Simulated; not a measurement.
Born–Oppenheimer molecular dynamics of C₂H₁₀BN (14 atoms, charge 0, multiplicity 1). It starts at the highest image of a converged band. Of that band: The profile has 3 maxima (images 5, 7, 9) with wells between them (images 6, 8): this band takes more than one step, which may be the mechanism or a detour left from its start path. Neighbouring images differ by up to 1.5 eV, so the band resolves the path poorly. A vibrational analysis at the climbing image gives one clearly imaginary mode, 1368i cm⁻¹: a first-order saddle point.

Theory: RKS B3LYP-D4/def2-SVP.

```
ensemble                      : NVE (velocity Verlet)
time step                     : 0.5 fs
steps asked                   : 200
starting velocities drawn for : 300 K
seed                          : 5558
```

First frame:

```xyz
14
Properties=species:S:1:pos:R:3
B 0.009 -0.361 0.099
N 0.025 0.089 1.626
H -0.816 0.515 2.005
H 0.871 0.521 1.986
C 1.385 -0.103 -0.662
H 1.437 -0.643 -1.621
H 1.476 0.975 -0.892
H 2.276 -0.386 -0.074
C -1.385 -0.109 -0.631
H -1.457 -0.649 -1.589
H -2.262 -0.395 -0.024
H -1.485 0.969 -0.861
H 0.015 -1.783 0.433
H 0.024 -1.216 1.286
```

Problem. How far do the bonds stretch over the last three quarters of this one trajectory? (Pairs bonded in most of those frames.)

Solution. 
| bond | mean (Å) | spread (Å) | shortest | longest |
| --- | --- | --- | --- | --- |
| B1–C5 | 1.604 | 0.034 | 1.56 | 1.66 |
| B1–C9 | 1.596 | 0.027 | 1.56 | 1.66 |
| B1–H13 | 1.221 | 0.049 | 1.15 | 1.29 |
| N2–H3 | 1.027 | 0.027 | 0.98 | 1.08 |
| N2–H4 | 1.026 | 0.029 | 0.97 | 1.09 |
| N2–H14 | 1.029 | 0.038 | 0.96 | 1.10 |
| C5–H6 | 1.110 | 0.017 | 1.08 | 1.14 |
| C5–H7 | 1.109 | 0.022 | 1.07 | 1.14 |
| C5–H8 | 1.107 | 0.031 | 1.06 | 1.16 |
| C9–H10 | 1.111 | 0.022 | 1.08 | 1.15 |
| C9–H11 | 1.104 | 0.014 | 1.08 | 1.13 |
| C9–H12 | 1.107 | 0.027 | 1.06 | 1.15 |

Mean temperature of the second half: 475 K. The conserved energy stayed within 0.21 meV per atom of its start (net change 0.063 meV per atom), so the integration is sound. The kinetic energy rose, since the run started high on the potential surface and went downhill. It ends in pieces (C2H7B + H3N), so much of that is their flight and rotation, not heat. A run of 0.1 ps of so small a system gives no equilibrium averages. The orbitals stay closed-shell, which can raise the energy where a bond breaks towards radicals; this wasn't checked here.

Time of the run: 8.6 min on 2 threads of Arm Neoverse V1, with other jobs on the host, peak memory 0.22 GiB.
